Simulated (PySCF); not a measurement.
[Fe(NCSe)4]2- holds Fe(II), d6, at total charge -2. The structure is a PBE0-D3(BJ)/def2-SVP, IEF-PCM water geometry optimised for multiplicity 5; coordination tetrahedral, point group Cs, metal–donor distances 2.00 Å.

```
13

Fe    0.000    0.000    0.000
N     1.222    1.124    1.124
C     1.956    1.775    1.775
Se    3.059    2.752    2.752
N     1.230   -1.118   -1.118
C     1.975   -1.763   -1.763
Se    3.096   -2.730   -2.730
N    -1.232   -1.110    1.125
C    -1.984   -1.742    1.774
Se   -3.116   -2.690    2.749
N    -1.232    1.125   -1.110
C    -1.984    1.774   -1.742
Se   -3.116    2.749   -2.690
```

Method (PySCF 2.14, density fitting): CASSCF(6,5) with orbitals averaged over all microstates of the shell, strongly contracted NEVPT2 on the averaged canonical orbitals; basis x2c-TZVPall on the metal, x2c-SVPall elsewhere; spin-free X2C; IEF-PCM water; spin-orbit coupling by state interaction with the mean-field operator over all roots.

(1) What is the ground state?

(2) Where do the spin-allowed transitions within the shell lie?

(3) Which is the lowest state of another spin?

(4) Give the fitted ligand-field and repulsion parameters.

(5) What magnetic behaviour follows?

NEVPT2 lifts 5A' (from 5T2) from 3604 to 4258 cm⁻¹; on the d shell alone such lifts tend to overshoot. Gaps between spin states lean to high spin in this active space.

The job took 100 s on one thread of Arm Neoverse V2 (shared host), with 288 basis functions and a peak of 1.3 GiB, launched as `OMP_NUM_THREADS=1 python lf_run.py task.json out`.

Answers

(1) 5A'' (from 5E) (S = 2, orbital degeneracy 1), with 3.0 electrons in the lower (e-type) set and 3.0 in the upper (t2-type) set, by NEVPT2.

(2) By NEVPT2: 5A' (from 5E) at 329 cm⁻¹; 5A' (from 5T2) at 4258 cm⁻¹; 5A' (from 5T2) at 5594 cm⁻¹; 5A'' (from 5T2) at 5604 cm⁻¹. The strongest, at 5604 cm⁻¹, has f = 1.4e-04.

(3) 3A' (from 3T1) at 16362 cm⁻¹ by NEVPT2; CASSCF alone puts it at 18733 cm⁻¹ above the same ground state.

(4) At CASSCF level (the NEVPT2 levels don't fit a ligand-field model well): orbital energies 0, 360, 3666, 4854, 4864 cm⁻¹; 10Dq = 4281 cm⁻¹ (difference of the means of the two sets); B = 1094 cm⁻¹; C = 4118 cm⁻¹; B over its free-ion value at the same level 0.926; rms of the fit 110 cm⁻¹; ζ = 397 cm⁻¹ (free ion 412).

(5) The ground multiplet follows a spin Hamiltonian with S = 2, g = 2.035, 2.035, 2.171, D = -9.46 cm⁻¹, E/|D| = 0.00 (spin-orbit part alone); the lowest levels hold 99 % of the spin-free ground state. μeff is 5.15 μB at 300 K and 4.77 μB at 10 K; the spin-only value is 4.90 μB.
